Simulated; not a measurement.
The bromine ion Br+, 34 electrons, occupied as [Ar] 3d10 4s2 4p4.

Calculated with a radial shooting solver on a logarithmic mesh with Libxc functionals: scalar-relativistic Kohn-Sham, SCAN, spin-polarised, spherical densities, finite nucleus; open shells are filled with parallel spins first; meta-GGA in the generalised Kohn-Sham scheme; Fermi nuclear charge, rms radius 4.1629 fm.

Energy parts (hartree):
total: -2606.63230
kinetic: 2663.12751
electron-nucleus: -6271.71624
Hartree: 1094.38327
exchange-correlation: -92.42685

Orbitals (lengths in bohr, moments of r in powers of bohr; <r^-3> diverges for s and p1/2; r(max) is where P^2 peaks):
orbital	occ.	eigenvalue (hartree)	<r^-3>	r(max)
1s up	1	-491.1243	-	0.02792
1s down	1	-491.1179	-	0.02792
2s up	1	-64.64993	-	0.1590
2s down	1	-64.64780	-	0.1590
2p up	3	-56.97850	1357	0.1275
2p down	3	-56.97301	1357	0.1275
3s up	1	-9.39643	-	0.4835
3s down	1	-9.39044	-	0.4837
3p up	3	-6.94328	197.1	0.4811
3p down	3	-6.93570	197.0	0.4813
3d up	5	-2.91144	23.22	0.4324
3d down	5	-2.90030	23.29	0.4324
4s up	1	-1.18622	-	1.413
4s down	1	-1.09659	-	1.397
4p up	3	-0.68934	16.57	1.622
4p down	1	-0.60422	16.27	1.636

The highest occupied level is 4p down at -16.442 eV. The electron density at the nucleus is 4.495e+04 e/bohr^3 (large components only). Spin moment in Bohr magnetons: 2. For comparison, the ionisation energy in NIST's Atomic Spectra Database is 21.591 eV (measured). In exact Kohn-Sham theory the highest level is minus the ionisation energy, but local and semilocal functionals leave it too shallow, through self-interaction and a potential that decays too fast; potentials with the right tail come closer.

The run behind this took 0.28 s of wall time on one thread (processor not recorded).
